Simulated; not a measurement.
C₆H₁₈N₃STa⁺, that is TaS(NMe2)3 with one electron fewer. Total charge 1; doublet. Geometry PBE-D4/def2-SVP, that of the neutral singlet; atoms count from 1.

```xyz
29

Ta    0.395    0.796   -0.122
S     1.368    2.758   -0.409
N    -1.300    0.670   -1.182
C    -2.364   -0.241   -0.797
C    -1.650    1.493   -2.331
H    -3.300    0.305   -0.529
H    -2.077   -0.851    0.085
H    -2.619   -0.948   -1.624
H    -0.822    2.183   -2.581
H    -1.865    0.864   -3.227
H    -2.561    2.106   -2.130
N    -0.063    0.499    1.806
C    -0.210   -0.839    2.351
C    -0.213    1.540    2.813
H     0.547   -1.047    3.145
H    -0.082   -1.612    1.565
H    -1.218   -0.988    2.808
H    -0.076    2.540    2.362
H    -1.224    1.502    3.284
H     0.539    1.424    3.631
N     1.598   -0.699   -0.702
C     3.047   -0.621   -0.821
C     1.066   -1.984   -1.118
H     3.545   -1.387   -0.179
H     3.409    0.379   -0.515
H     3.378   -0.802   -1.871
H    -0.040   -2.015   -1.023
H     1.312   -2.207   -2.184
H     1.479   -2.819   -0.502
```

In the def2 sets Ta takes a core potential; there is no spin–orbit coupling. Single mean-field runs in def2-TZVP are fitted with def2-universal-jkfit.

(1) Estimate the Mulliken populations from the PBE0/def2-TZVP orbitals of the program.

(2) Where does the spin sit?

(3) And the Mayer bond orders between bonded heavy atoms (over 0.3)?

Results:

(1) 
```
atom  charge (e)  spin (α − β)  d electrons
 Ta1        0.65         -0.31         3.07
  S2       -0.29          0.04            –
  N3       -0.22          0.36            –
  C4       -0.31         -0.02            –
  C5       -0.30         -0.02            –
  H6        0.19          0.03            –
  H7        0.15          0.00            –
  H8        0.18          0.01            –
  H9        0.19          0.00            –
 H10        0.17          0.02            –
 H11        0.17          0.02            –
 N12       -0.22          0.37            –
 C13       -0.31         -0.02            –
 C14       -0.30         -0.02            –
 H15        0.19          0.03            –
 H16        0.15          0.00            –
 H17        0.18          0.02            –
 H18        0.19          0.00            –
 H19        0.17          0.02            –
 H20        0.17          0.02            –
 N21       -0.22          0.37            –
 C22       -0.30         -0.02            –
 C23       -0.31         -0.02            –
 H24        0.17          0.02            –
 H25        0.19          0.00            –
 H26        0.17          0.02            –
 H27        0.15          0.00            –
 H28        0.19          0.03            –
 H29        0.18          0.01            –
```
Mulliken values and Mayer orders depend strongly on the basis.

(2) Summed by element: Ta -0.31, S 0.04, N 1.10, C -0.10, H 0.27, of 1 unpaired in all. Largest on single atoms: N12 0.37, N21 0.37, N3 0.36.

(3) Ta1–S2 2.35 (2.21 Å); Ta1–N3 1.13 (2.00 Å); Ta1–N12 1.12 (2.00 Å); Ta1–N21 1.13 (2.00 Å); N3–C4 0.94 (1.45 Å); N3–C5 0.94 (1.46 Å); N12–C13 0.94 (1.45 Å); N12–C14 0.94 (1.46 Å); N21–C22 0.94 (1.46 Å); N21–C23 0.94 (1.45 Å).
